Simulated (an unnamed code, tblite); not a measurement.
Cost and result up the ladder for TiCp2(CN)2 (C₁₂H₁₀N₂Ti) (25 atoms). The state is a singlet with charge 0. Geometry: PBE-D4/def2-SVP.

```xyz
25

Ti   -0.198    0.196    0.129
C     0.811   -1.888    0.575
C    -0.422   -1.876    1.278
C    -0.357   -0.846    2.267
C     0.923   -0.232    2.182
C     1.641   -0.856    1.118
H     1.081   -2.569   -0.241
H    -1.291   -2.514    1.078
H    -1.168   -0.558    2.945
H     1.285    0.589    2.809
H     2.659   -0.605    0.798
C     1.130    0.017   -1.809
C     0.902    1.404   -1.603
C    -0.499    1.647   -1.741
C    -1.134    0.411   -2.048
C    -0.134   -0.605   -2.067
H     2.103   -0.487   -1.779
H     1.657    2.155   -1.344
H    -0.999    2.611   -1.595
H    -2.206    0.265   -2.218
H    -0.304   -1.668   -2.273
C    -2.276    0.125    0.395
N    -3.443    0.085    0.574
C     0.059    2.066    1.040
N     0.183    3.133    1.532
```

The unnamed code on 2 threads of AMD EPYC 7R13 on a shared host and a share (18 GiB) of an NVIDIA H100 80GB HBM3; xTB runs through tblite. Times are rough, summed over both states, and most runs start from the orbitals of an earlier one. PBE0-D4/def2-TZVP serves as the yardstick here, not as an exact answer. The other state is a triplet.

The xTB rows come from tblite. Single mean-field runs in def2-TZVP are fitted with def2-universal-jkfit.

xTB has no spin-polarisation term.

```json
{"level": "GFN2-xTB", "functions": "75", "wall time": "-", "vertical triplet (eV)": "1.62", "difference from PBE0-D4/def2-TZVP (eV)": "-0.75"}
{"level": "GFN1-xTB", "functions": "85", "wall time": "-", "vertical triplet (eV)": "1.51", "difference from PBE0-D4/def2-TZVP (eV)": "-0.86"}
{"level": "PBE-D4/def2-TZVP (with forces)", "functions": "539", "wall time": "19 s", "vertical triplet (eV)": "2.29", "difference from PBE0-D4/def2-TZVP (eV)": "-0.07"}
{"level": "PBE0-D4/def2-TZVP", "functions": "539", "wall time": "24 s", "vertical triplet (eV)": "2.36", "difference from PBE0-D4/def2-TZVP (eV)": "0.00"}
{"level": "r2SCAN-D4/def2-TZVP", "functions": "539", "wall time": "25 s", "vertical triplet (eV)": "2.28", "difference from PBE0-D4/def2-TZVP (eV)": "-0.08"}
```
